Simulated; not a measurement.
Ionisation ladder of americium, from Am I to Am XII. Each ion is in the ground configuration listed by NIST, and IE = E(next ion) - E(this ion). Method: Dirac Kohn-Sham, PBEsol, spin-unpolarised, spherical densities, point nucleus; open shells are shared between the two j in proportion to 2j + 1; computed with a radial shooting solver on a logarithmic mesh with Libxc functionals.

\begin{tabular}{lrrrrrrrr}
species & configuration & IE, Delta-SCF (eV) & -e(HOMO) (eV) & HOMO & <r> HOMO (bohr) & IE, NIST (eV) & kind & error (eV) \\ \hline
Am I & [Rn] 5f7 7s2 & 6.441 & 1.971 & 5f7/2 & 1.41 & 5.974 & exp. & +0.467 \\
Am II & [Rn] 5f7 7s1 & 11.817 & 8.224 & 5f7/2 & 1.38 & 11.7 & semi-emp. & +0.117 \\
Am III & [Rn] 5f7 & 22.467 & 15.409 & 5f7/2 & 1.35 & 21.7 & semi-emp. & +0.767 \\
Am IV & [Rn] 5f6 & 36.731 & 28.783 & 5f7/2 & 1.26 & 36.8 & semi-emp. & -0.069 \\
Am V & [Rn] 5f5 & 52.440 & 43.776 & 5f7/2 & 1.20 & 50 & theory & +2.440 \\
Am VI & [Rn] 5f4 & 69.358 & 60.074 & 5f7/2 & 1.15 & 68 & theory & +1.458 \\
Am VII & [Rn] 5f3 & 99.532 & 77.497 & 5f7/2 & 1.11 & 95 & theory & +4.532 \\
Am VIII & [Hg] 5f3 6p5 & 113.97 & 93.149 & 5f7/2 & 1.09 & 110 & theory & +4.0 \\
Am IX & [Hg] 5f3 6p4 & 128.76 & 109.29 & 5f7/2 & 1.07 & 125 & theory & +3.8 \\
Am X & [Hg] 5f3 6p3 & 143.85 & 125.89 & 5f7/2 & 1.06 & 141 & theory & +2.9 \\
Am XI & [Hg] 5f3 6p2 & 154.08 & 142.93 & 5f7/2 & 1.04 & 163 & theory & -8.9 \\
Am XII & [Hg] 5f2 6p2 & 175.36 & 163.03 & 6p3/2 & 1.45 & 184 & theory & -8.6 \\
\end{tabular}

Reference values: NIST Atomic Spectra Database (exp. = measured, semi-emp. = semi-empirical, theory = theoretical value adopted there). Errors are taken from the NIST values before rounding. The ionisation energy per charge of the ion left behind rises most, in proportion, at Am III ([Rn] 5f7), from 5.908 to 7.489 eV. Against the entries that are not theoretical the mean signed error is +3.0 % and the largest +7.8 %. Spin polarisation and multiplet splitting are left out, so open shells lie too high by an amount that depends on their filling. Sharing an open shell by 2j + 1 raises it above the true ground level by a part of the spin-orbit splitting, which enters the differences from NIST.

Beside tabulated values, note that spin-unpolarised runs miss the spin-polarisation part of the exchange energy of open shells.

Time and hardware: 13 timed runs behind this took 0.22 to 3.5 s of wall time each (median 0.24 s), on one thread (processor not recorded).
